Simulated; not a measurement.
The numbers below are computed, except where a source is named.
Pd III, 44 electrons, occupied as [Kr] 4d8. Code: a radial shooting solver on a logarithmic mesh with Libxc functionals. Model: Dirac Kohn-Sham, LDA (Slater exchange, VWN5 correlation), spin-unpolarised, spherical densities, finite nucleus; open shells fill j = l - 1/2 first; Fermi nuclear charge, rms radius 4.5318 fm.

Normalised radial functions P(r) = r R(r) (large component), r in bohr:

| r | 4d3/2 | 5p1/2 |
|---|---|---|
| 0.001089 | 0.0000 | 0.0006 |
| 0.001452 | 0.0000 | 0.0008 |
| 0.001937 | 0.0000 | 0.0013 |
| 0.002583 | 0.0000 | 0.0019 |
| 0.003473 | 0.0001 | 0.0030 |
| 0.004632 | 0.0001 | 0.0046 |
| 0.006178 | 0.0002 | 0.0072 |
| 0.00824 | 0.0005 | 0.0113 |
| 0.01099 | 0.0012 | 0.0177 |
| 0.01466 | 0.0025 | 0.0274 |
| 0.01955 | 0.0054 | 0.0414 |
| 0.02608 | 0.0113 | 0.0606 |
| 0.03506 | 0.0236 | 0.0849 |
| 0.04676 | 0.0466 | 0.1091 |
| 0.06237 | 0.0876 | 0.1246 |
| 0.08318 | 0.1543 | 0.1165 |
| 0.1109 | 0.2496 | 0.0685 |
| 0.148 | 0.3609 | -0.0231 |
| 0.1974 | 0.4471 | -0.1308 |
| 0.2632 | 0.4389 | -0.1896 |
| 0.3539 | 0.2611 | -0.1267 |
| 0.472 | -0.0843 | 0.0571 |
| 0.6296 | -0.5028 | 0.2526 |
| 0.8397 | -0.8218 | 0.2963 |
| 1.12 | -0.9082 | 0.1085 |
| 1.494 | -0.7710 | -0.2278 |
| 1.992 | -0.5213 | -0.5357 |
| 2.657 | -0.2751 | -0.6557 |
| 3.573 | -0.1025 | -0.5338 |
| 4.765 | -0.0255 | -0.2928 |
| 6.355 | -0.0036 | -0.1014 |
| 8.476 | -0.0002 | -0.0199 |

4d3/2: eigenvalue -27.860 eV, 1 radial node at r = 0.444 bohr, <r> = 1.37 bohr, 90 % of the charge inside 2.16 bohr. 5p1/2 (empty): eigenvalue -14.513 eV, 3 radial nodes at r = 0.139, 0.437, 1.24 bohr, <r> = 3.03 bohr, 90 % of the charge inside 4.43 bohr.

Run time: the run behind this took 0.11 s (wall time) on one thread (processor not recorded).
